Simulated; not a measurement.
Results of a calculation; reference values are marked as such.
All-electron atom: Cm in [Rn] 5f(up 6, down 1) 6d(up 0.5, down 0.5) 7s2 (fractional occupations, a model configuration). Level of theory: scalar-relativistic Kohn-Sham, PBEsol, spin-polarised, spherical densities, finite nucleus; Fermi nuclear charge, rms radius 5.8153 fm (a radial shooting solver on a logarithmic mesh with Libxc functionals).

Unscreened Slater integrals over Kohn-Sham orbitals (cm^-1). They are taken over the spin-up orbitals.

integral    value
F0(6d,6d)   65469
F2(6d,6d)   32768
F4(6d,6d)   21183
F0(6d,7s)   57183
G2(6d,7s)   23139
F0(6d,5f)   84570
F2(6d,5f)   24826
F4(6d,5f)   12726
G1(6d,5f)   13992
G3(6d,5f)   10245
G5(6d,5f)  7649.3
F0(7s,7s)   52611
F0(7s,5f)   66965
G3(7s,5f)  3615.6
F0(5f,5f)  165140
F2(5f,5f)   81404
F4(5f,5f)   52921
F6(5f,5f)   38768

Derived for the open shells (J is the average intra-shell exchange parameter used in DFT+U). 5f: F4/F2 = 0.650, F6/F2 = 0.476, J = (286 F2 + 195 F4 + 250 F6)/6435 = 6728 cm^-1. 6d: Racah B = F2/49 - 5 F4/441 = 428.6 cm^-1, C = 35 F4/441 = 1681 cm^-1, C/B = 3.92, F4/F2 = 0.646, J = (F2 + F4)/14 = 3854 cm^-1.

Timing: the calculation behind this took 0.46 s of wall time on one thread (processor not recorded).
